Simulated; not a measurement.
Input and output for CH$_{6}$AsCl$_{2}$Ga (`[CH3][Ga-]([Cl])([Cl])[AsH3+]`).

```yaml
crystal:
  periodic: [false, false, false]
  atoms:
    - {symbol: C, position_ang: [-1.467163, -0.870511, 1.047335]}
    - {symbol: Ga, position_ang: [0.040843, -1.008679, -0.188004]}
    - {symbol: Cl, position_ang: [1.945348, -1.819225, 0.492222]}
    - {symbol: Cl, position_ang: [-0.307558, -1.366897, -2.308660]}
    - {symbol: As, position_ang: [1.030291, 1.419818, -0.592290]}
    - {symbol: H, position_ang: [-1.140997, -0.465015, 2.005806]}
    - {symbol: H, position_ang: [-2.248676, -0.235486, 0.628435]}
    - {symbol: H, position_ang: [-1.883021, -1.865663, 1.215948]}
    - {symbol: H, position_ang: [1.655912, 2.238083, 0.509333]}
    - {symbol: H, position_ang: [2.200392, 1.395239, -1.536338]}
    - {symbol: H, position_ang: [0.240129, 2.521334, -1.253186]}
basis:
  gaussian: {orbitals: def2-mTZVPP}
hamiltonian: {xc: {name: HF}}
correlation: {method: rpa, electrons: outside_noble_gas}
accuracy: high
```

```sh
$ dft run in.yaml --threads 4 --pin off --events-out ev --progress --plain --max-ram 11315MiB
```

Output, abridged:

```
Functional definition: HF
3458 factors; integrals over basis functions are off by at most 8.5e-8 eV
mean field evaluation 1: about -139264.2708 eV, gradient 2.9e1 eV
mean field evaluation 2: about -139264.2826 eV, gradient 2.9e1 eV
mean field evaluation 4: about -139266.8121 eV, gradient 3.8e0 eV
mean field evaluation 8: about -139266.8498 eV, gradient 2.2e-4 eV
mean field -139266.84975789 eV, -5117.9623301414 hartree, gradient 3.0e-8 eV, S^2 0.000000; 0 other end points of the search recorded, 0 dependent functions left out
39 core orbitals not correlated: weight in the atoms' cores, before any rotation towards them, 0.979 or more for the frozen orbitals, at most 0.022 for the correlated occupied ones
reference -139266.84975789 eV, -5117.9623301414 hartree; 16, 16 occupied and 120, 120 virtual orbitals, 3458 factors
Total energy: -139288.30033588 eV, -5118.7506243425 hartree
```

Hardware: 4 threads of an Arm Neoverse V2 on a shared host. Wall time 10 s, peak host memory 1.1 GiB.
